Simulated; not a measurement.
Geometry optimisation, DFT PBE-D3(BJ), scalar-relativistic, plane waves, PAW.

Input file:

```yaml
accuracy: low
crystal:
  lattice:
    - [6.214465, 0.0, 0.0]
    - [0.0, 6.214465, 0.0]
    - [0.0, 0.0, 6.214465]
  atoms:
    - { symbol: O, position: [0.8568904, 0.5353661, 0.3926443] }
    - { symbol: H, position: [0.9357639, 0.4655078, 0.5074923] }
    - { symbol: H, position: [0.9651822, 0.6189257, 0.317932] }
    - { symbol: O, position: [0.7791695, 0.9040374, 0.7810642] }
    - { symbol: H, position: [0.6852589, 0.8149374, 0.6942699] }
    - { symbol: H, position: [0.6879515, 1.0220183, 0.8263526] }
    - { symbol: O, position: [0.7794114, 0.4767193, 0.9562188] }
    - { symbol: H, position: [0.6693577, 0.5617387, 0.8858543] }
    - { symbol: H, position: [0.7466048, 0.3302873, 0.9141161] }
    - { symbol: O, position: [0.4163912, 0.4899673, 0.1823286] }
    - { symbol: H, position: [0.5017364, 0.6110313, 0.2308157] }
    - { symbol: H, position: [0.4048289, 0.3990801, 0.3084123] }
    - { symbol: O, position: [0.3602589, 0.9930714, 0.2468097] }
    - { symbol: H, position: [0.3579279, 1.114358, 0.1489558] }
    - { symbol: H, position: [0.3699162, 0.8690496, 0.1529129] }
    - { symbol: O, position: [0.3195943, 0.5639875, 0.6608749] }
    - { symbol: H, position: [0.3823033, 0.696033, 0.7149381] }
    - { symbol: H, position: [0.2846618, 0.4833675, 0.7896048] }
    - { symbol: S, position: [0.2105833, 0.1109716, 0.7003344] }
    - { symbol: H, position: [0.2007533, 0.2699904, 0.5551666] }
    - { symbol: H, position: [0.2240769, -0.0426427, 0.5497426] }
basis:
  ecutwfc: 420.0
kpoints:
  mp_grid: { grid: [1, 1, 1] }
hamiltonian:
  xc: pbe
  dispersion: d3bj
scf:
  occupations: { method: fermi_dirac, width: 0.02 }
  lower_state_search: "off"
relax:
  f_tol: 0.3
  max_steps: 15
  adjacent_minimum: "off"
output:
  write_density: true
  write_potential: true
  elf: true
  volumetric_format: npy
```

Launched with:

```bash
$ dft run input.yaml --threads 1 --pin off --max-ram 3072MiB --backend cpu --events-out ev --progress --plain --runs-dir out
```

Problem. Where does it end, and by what steps?

Solution. The run ended unconverged. Limits of this set-up: coarse k mesh, low accuracy level. After 14 steps the energy has fallen by 3.011 eV; H14 moved furthest, 1.97 Å.

| step | energy less start (eV) | largest force component (eV/Å) | accepted |
| --- | --- | --- | --- |
| 0 | 0.0000 | 0.732 | yes |
| 1 | -0.6011 | 1.558 | yes |
| 2 | -1.0875 | 2.750 | yes |
| 3 | -1.5579 | 2.733 | yes |
| 4 | -1.8630 | 1.957 | yes |
| 5 | -2.0767 | 1.433 | yes |
| 6 | -2.2969 | 0.661 | yes |
| 7 | -2.4378 | 0.664 | yes |
| 8 | -2.5535 | 0.702 | yes |
| 9 | -2.6609 | 0.540 | yes |
| 10 | -2.7545 | 1.014 | yes |
| 11 | -2.8794 | 0.734 | yes |
| 12 | -2.9666 | 0.467 | yes |
| 13 | -3.0015 | 0.377 | yes |
| 14 | -3.0114 | 0.319 | yes |

```xyz
21
Lattice="6.2145 0.0000 0.0000 0.0000 6.2145 0.0000 0.0000 0.0000 6.2145" Properties=species:S:1:pos:R:3
O 5.572 4.212 2.594
H 6.169 3.670 3.155
H 6.184 4.597 1.904
O 3.954 5.122 4.623
H 4.525 5.007 3.819
H 3.970 6.080 4.806
O 5.544 3.065 5.743
H 4.952 3.831 5.559
H 5.065 2.565 6.434
O 3.225 3.217 1.620
H 4.084 3.556 1.990
H 2.759 2.869 2.400
O 1.345 5.162 1.039
H 1.271 5.417 0.099
H 2.096 4.509 1.115
O 1.763 3.480 4.303
H 2.440 4.165 4.496
H 1.186 3.403 5.092
S 0.529 0.634 3.909
H 1.382 1.687 4.034
H 1.206 0.116 2.838
```

The run took 27 s on 1 thread of Arm Neoverse V1, on a shared host, peak memory 0.33 GiB.
